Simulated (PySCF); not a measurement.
NO, charge +1, singlet, geometry from GFN2-xTB (a state made from the parent by changing its charge); PySCF with TPSS/cc-pVDZ.

PySCF was given this input:
```python
from pyscf import gto, scf, dft

mol = gto.Mole()
mol.atom = '''
    N    -0.00000000   -0.00000000   -0.56105301
    O     0.00000000    0.00000000    0.49092138
'''
mol.basis = 'cc-pvdz'
mol.charge = 1
mol.verbose = 4
mol.build()

mf = dft.RKS(mol)
mf.xc = 'tpss'
mf.kernel()
```

Output, abridged:

```
PySCF version 2.14.0

[INPUT] verbose = 4
[INPUT] num. atoms = 2
[INPUT] num. electrons = 14
[INPUT] charge = 1
[INPUT] spin (= nelec alpha-beta = 2S) = 0
[INPUT] symmetry False subgroup None
[INPUT] Mole.unit = angstrom
[INPUT] Symbol           X                Y                Z      unit          X                Y                Z       unit  Magmom
[INPUT]  1 N      0.000000000000   0.000000000000  -0.561053010000 AA    0.000000000000   0.000000000000  -1.060236530263 Bohr   0.0
[INPUT]  2 O      0.000000000000   0.000000000000   0.490921380000 AA    0.000000000000   0.000000000000   0.927706956894 Bohr   0.0

nuclear repulsion = 28.1698148673752
number of shells = 10
number of NR pGTOs = 52
number of NR cGTOs = 28
basis = cc-pvdz
ecp = {}

******** <class 'pyscf.dft.rks.RKS'> ********
method = RKS
initial guess = minao
damping factor = 0
level_shift factor = 0
DIIS = <class 'pyscf.scf.diis.CDIIS'>
diis_start_cycle = 1
diis_space = 8
diis_damp = 0
SCF conv_tol = 1e-09
SCF conv_tol_grad = None
SCF max_cycles = 50
direct_scf = True
direct_scf_tol = 1e-13
XC library pyscf.dft.libxc version 7.1.2
    S. Lehtola, C. Steigemann, M. J. T. Oliveira, and M. A. L. Marques,  SoftwareX 7, 1–5 (2018)
XC functionals = tpss
    J. Tao, J. P. Perdew, V. N. Staroverov, and G. E. Scuseria,  Phys. Rev. Lett. 91, 146401 (2003)
    J. P. Perdew, J. Tao, V. N. Staroverov, and G. E. Scuseria,  J. Chem. Phys. 120, 6898 (2004)
    J. Tao, J. P. Perdew, V. N. Staroverov, and G. E. Scuseria,  Phys. Rev. Lett. 91, 146401 (2003)
    J. P. Perdew, J. Tao, V. N. Staroverov, and G. E. Scuseria,  J. Chem. Phys. 120, 6898 (2004)
radial grids:
    Treutler-Ahlrichs [JCP 102, 346 (1995); DOI:10.1063/1.469408] (M4) radial grids

becke partition: Becke, JCP 88, 2547 (1988); DOI:10.1063/1.454033
pruning grids: <function nwchem_prune>
grids dens level: 3
symmetrized grids: False
atomic radii adjust function: <function treutler_atomic_radii_adjust>
small_rho_cutoff = 0
Set gradient conv threshold to 3.16228e-05
Initial guess from minao.
tot grids = 27984
init E= -130.377206731986
  HOMO = -0.447714581347395  LUMO = -0.104140428514422  gap/eV = 9.34913
cycle= 1 E= -129.51104699832  delta_E= 0.866  |g|= 0.557  |ddm|= 1.85
  HOMO = -0.912555022002644  LUMO = -0.578097302368353  gap/eV = 9.10106
cycle= 2 E= -129.093581191246  delta_E= 0.417  |g|= 1.65  |ddm|= 1.11
  HOMO = -0.890083538280515  LUMO = -0.56253320535786  gap/eV = 8.91310
cycle= 3 E= -129.567875347451  delta_E= -0.474  |g|= 0.204  |ddm|= 0.837
  HOMO = -0.858524820932418  LUMO = -0.52433438956259  gap/eV = 9.09378
cycle= 4 E= -129.575069184934  delta_E= -0.00719  |g|= 0.00711  |ddm|= 0.106
  HOMO = -0.859498172786331  LUMO = -0.524860236545169  gap/eV = 9.10596
cycle= 5 E= -129.575080353223  delta_E= -1.12e-05  |g|= 0.00139  |ddm|= 0.00774
  HOMO = -0.859078000500674  LUMO = -0.524622849251076  gap/eV = 9.10099
cycle= 6 E= -129.575080756868  delta_E= -4.04e-07  |g|= 0.000144  |ddm|= 0.00124
  HOMO = -0.859081725038535  LUMO = -0.524629239578708  gap/eV = 9.10092
cycle= 7 E= -129.575080760398  delta_E= -3.53e-09  |g|= 1.99e-05  |ddm|= 7.64e-05
  HOMO = -0.859081460656588  LUMO = -0.524627899315784  gap/eV = 9.10094
cycle= 8 E= -129.575080760472  delta_E= -7.38e-11  |g|= 1.27e-07  |ddm|= 1.01e-05
  HOMO = -0.859081439109142  LUMO = -0.524627882095139  gap/eV = 9.10094
Extra cycle  E= -129.575080760472  delta_E= 1.42e-13  |g|= 1.83e-07  |ddm|= 1.37e-07
converged SCF energy = -129.575080760472
```
